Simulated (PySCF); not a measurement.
**Telling isomers of C6H7FN2Si apart by NMR**

- coordinates at the GFN2-xTB level
- shieldings: GIAO PBE0/pcSseg-1
- run in PySCF 2.14
- one conformer, non-relativistic, rapidly exchanging positions averaged, no solvent

References, each an isolated molecule treated in the same way: 1H (31.72 ppm), 13C (186.93 ppm) against TMS. Splittings of carbon signals by F and P are missing where no couplings were computed. Where no couplings were computed, multiplicities follow the n + 1 count of equivalent neighbours, and m marks all less simple cases (inequivalent or close neighbours, rings, F or P nearby). Shifts are as computed. Against solution values, carbons near 30 ppm lie about +3 ppm off and those near 130 ppm about +5 ppm. Of 1309 compounds with measured shifts, 239 miss one by over three times the rms of a fit or turn the order of signals round; such compounds aren't used in these exercises. OH and NH positions are gas-phase values without hydrogen bonding to other molecules.

(1) Tabulate the signals of `CN[Si@H]1C=C(F)C(C#N)=C1`, `FCC#Cc1cncn1[SiH3]`, `C[C@H](F)/C(C#N)=C(\[SiH3])C#N`, `C[SiH2]/C(C#N)=C(\C#N)CF`, `C[SiH2]/C(C#N)=C(/C#N)CF`, `C#C[SiH2]n1ncc(F)c1C` and their relative energies.

(2) What is the quickest way to tell CN[Si@H]1C=C(F)C(C#N)=C1 from FCC#Cc1cncn1[SiH3]?

(3) What is the quickest way to tell C[C@H](F)/C(C#N)=C(\[SiH3])C#N from C[SiH2]/C(C#N)=C(/C#N)CF?

(4) What is the quickest way to tell FCC#Cc1cncn1[SiH3] from C[C@H](F)/C(C#N)=C(\[SiH3])C#N?

Answers

(1) 
| SMILES | carbon types | δC | δH | E rel. (kcal/mol) |
| --- | --- | --- | --- | --- |
| CN[Si@H]1C=C(F)C(C#N)=C1 | 3×C 2×CH 1×CH3 | 177.1, 159.3, 134.1, 118.9, 105.0, 32.3 | 7.12 (m, 1H), 5.23 (m, 1H), 5.07 (m, 1H), 2.92 (s, 3H), 0.36 (br s, 1H) | 0.0 |
| FCC#Cc1cncn1[SiH3] | 3×C 2×CH 1×CH2 | 147.7, 145.6, 120.9, 101.7, 87.9, 74.3 | 7.78 (m, 1H), 7.28 (m, 1H), 5.71 (m, 2H), 5.09 (s, 3H) | 17.1 |
| C[C@H](F)/C(C#N)=C(\[SiH3])C#N | 4×C 1×CH 1×CH3 | 148.8, 130.8, 122.5, 119.3, 96.9, 23.6 | 5.60 (m, 1H), 4.47 (s, 3H), 1.68 (m, 3H) | 20.9 |
| C[SiH2]/C(C#N)=C(\C#N)CF | 4×C 1×CH2 1×CH3 | 147.6, 138.1, 121.4, 121.1, 86.6, -6.8 | 5.65 (m, 2H), 4.68 (q, 2H), 0.64 (t, 3H) | 15.1 |
| C[SiH2]/C(C#N)=C(/C#N)CF | 4×C 1×CH2 1×CH3 | 142.4, 135.3, 121.4, 118.3, 88.7, -5.6 | 5.58 (m, 2H), 4.71 (q, 2H), 0.53 (t, 3H) | 15.5 |
| C#C[SiH2]n1ncc(F)c1C | 3×C 2×CH 1×CH3 | 159.9, 135.6, 134.4, 106.5, 85.6, 10.3 | 7.60 (m, 1H), 5.50 (d, 2H), 2.63 (s, 3H), 2.16 (t, 1H) | 23.4 |

Energies are electronic energies at PBE0/pcSseg-1 on these geometries, without zero-point or thermal terms, each for the one conformer computed, which needn't be the lowest.

(2) Both give the same number of carbon signals, but DEPT or the intensities differ. The first has a methyl carbon bonded to N (CH3) at 32.3 ppm, the second a propargylic sp3 CH2 bonded to F at 74.3 ppm. Their most deshielded carbons lie at 177.1 and 147.7 ppm. In the proton spectra the most deshielded non-exchanging signals are 7.12 (m, 1H) and 7.78 (m, 1H).

(3) Both give the same number of carbon signals, but DEPT or the intensities differ. The first has an allylic sp3 CH bonded to F at 96.9 ppm, the second an allylic sp3 CH2 bonded to F at 88.7 ppm. Their most deshielded carbons lie at 148.8 and 142.4 ppm.

(4) Both give the same number of carbon signals, but DEPT or the intensities differ. The first has a propargylic sp3 CH2 bonded to F at 74.3 ppm, the second a methyl carbon (CH3) at 23.6 ppm. Their most deshielded carbons lie at 147.7 and 148.8 ppm. In the proton spectra the most deshielded non-exchanging signals are 7.78 (m, 1H) and 5.60 (m, 1H).

Time and hardware: 6 timed runs behind this (PBE0/pcSseg-1 NMR shielding; inputs of 17 atoms) needed 72 to 92 s of wall time each (median 79 s), on one thread of Arm Neoverse N1. The hosts were shared, so the times are rough.
